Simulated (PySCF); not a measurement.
An unknown is described by computed data only.

Formula: C6H5NOS.

| Item | Value |
| --- | --- |
| NMR, other nuclei | isotropic shieldings of nuclei other than C and H, by class: -55 (1 N), 166 (1 O), 88 (1 S) ppm [GIAO PBE0/pcSseg-1] |
| Dipole | 5.67 D [PBE0/pcSseg-1] |
| 1H NMR | chemical shifts (computed TMS as zero) by class: 3.96 (1 H), 3.44 (1 H), 2.83 (1 H), 2.42 (1 H), 2.35 (1 H) ppm [GIAO PBE0/pcSseg-1] |
| 13C NMR | chemical shifts (computed TMS as zero) by class: 119.9 (1 C), 88.0 (1 C), 84.7 (1 C), 59.5 (1 C), 45.6 (1 C), 27.9 (1 C) ppm [GIAO PBE0/pcSseg-1] |
| Rotational structure | rotational constants A, B, C: 2.695, 1.035, 0.855 GHz [GFN2-xTB] |

Gas-phase values; electronic properties from PySCF, density fitting. Levels stand in brackets. The structure is a single GFN2-xTB conformer in the gas phase; no vibrational or solvent corrections. Each NMR value is the plain mean over a class of atoms that symmetry, rotation or inversion makes alike.

Problem. What is the compound? Reason from the data.

Solution. Numbering: `[CH:1]#[C:2][C@@H:3]1[CH2:4][C@@H:5]([C:6]#[N:7])[S@:8]1=[O:9]`. 6 carbons fall into 6 classes; from least to most shielded: nitrile carbon [C6] (119.9 ppm), terminal alkyne carbon [C1] (88.0 ppm), alkyne carbon [C2] (84.7 ppm), ring sp3 carbon bound to sulfur [C3] (59.5 ppm), ring sp3 carbon bound to sulfur [C5] (45.6 ppm), four-membered-ring carbon [C4] (27.9 ppm). Hydrogen classes from least to most shielded: 1 H on an sp3 carbon bound to sulfur, C3 (3.96 ppm), 1 H on an sp3 carbon bound to sulfur, C5 (3.44 ppm), 1 H on a four-membered-ring carbon, C4 (2.83 ppm), 1 H on a terminal alkyne carbon, C1 (2.42 ppm), 1 H on a four-membered-ring carbon, C4 (2.35 ppm). The other shieldings belong to: -55 ppm, nitrile nitrogen [N7]; 166 ppm, sulfinyl oxygen [O9]; 88 ppm, sulfinyl sulfur [S8]. The optimised geometry has point group C1 and is an asymmetric top. Structure: `C#C[C@@H]1C[C@@H](C#N)[S@]1=O`. Computed isomers that give other values at the same levels: `O=S=Nc1ccccc1` (rotational constant A: 4.118 GHz; this holds for the one conformer computed); `Nc1cc2sccc2o1` (rotational constant A: 3.989 GHz; this holds for the one conformer computed); `Oc1cc2[nH]ccc2s1` (13C chemical shifts (computed TMS as zero) by class: 172.7 (1 C), 135.2 (1 C), 120.2 (1 C), 119.1 (1 C), 106.6 (1 C), 90.8 (1 C) ppm). The assignments are read from this structure; whether some other isomer fits the data as well wasn't checked. The mirror image fits equally.

Timing: 4 timed runs behind this (inputs of 14 atoms) took 23 to 95 s of wall time each, on one thread of Arm Neoverse N1 (where recorded). Some hosts were shared with other jobs.
